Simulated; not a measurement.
Species: Es+. Configuration: [Rn] 5f10.5 7s1.5 (fractional occupations, a model configuration).

Calculated with a radial shooting solver on a logarithmic mesh with Libxc functionals: Dirac Kohn-Sham, PBE, spin-unpolarised, spherical densities, finite nucleus; open shells fill j = l - 1/2 first; Fermi nuclear charge, rms radius 5.85 fm (estimated from 0.836 A^(1/3) + 0.57 fm).

Energy parts (hartree):
| part | energy |
|---|---|
| total | -33969.3974 |
| kinetic | 43412.8420 |
| electron-nucleus | -89340.3907 |
| Hartree | 12507.8301 |
| exchange-correlation | -549.6788 |

Orbitals (lengths in bohr, moments of r in powers of bohr):
orbital  occ.  eigenvalue (hartree)       <r^4>
1s1/2       2             -5093.319   1.315e-07
2s1/2       2             -979.0676  0.00001713
2p1/2       2             -947.9444   9.523e-06
2p3/2       4             -744.0247  0.00002060
3s1/2       2             -253.0363   0.0006080
3p1/2       2             -238.4883   0.0005068
3p3/2       4             -190.6067   0.0008867
3d3/2       4             -167.6268   0.0005502
3d5/2       6             -158.3545   0.0006422
4s1/2       2             -67.35171     0.01189
4p1/2       2             -60.57881     0.01185
4p3/2       4             -47.64097     0.01947
4d3/2       4             -36.91533     0.01956
4d5/2       6             -34.60516     0.02231
4f5/2       6             -20.47340     0.02106
4f7/2       8             -19.83594     0.02241
5s1/2       2             -15.64668      0.1961
5p1/2       2             -12.86174      0.2270
5p3/2       4              -9.54360      0.3780
5d3/2       4              -5.45826      0.5886
5d5/2       6              -4.96578      0.6841
5f5/2       6              -0.54132       5.210
5f7/2     4.5              -0.47403       6.348
6s1/2       2              -2.45384       4.780
6p1/2       2              -1.62513       7.734
6p3/2       4              -1.10731       15.95
7s1/2     1.5              -0.37379       265.9

The highest occupied level is 7s1/2 at -10.171 eV. Summed over all electrons, <r^2> = 71.76 bohr^2, which gives a Langevin (diamagnetic) susceptibility term of -56.8 x 10^-6 cm^3/mol. The electron density at the nucleus is 1.12e+07 e/bohr^3.

Cost: the calculation behind this took 0.2 s on one thread (processor not recorded).
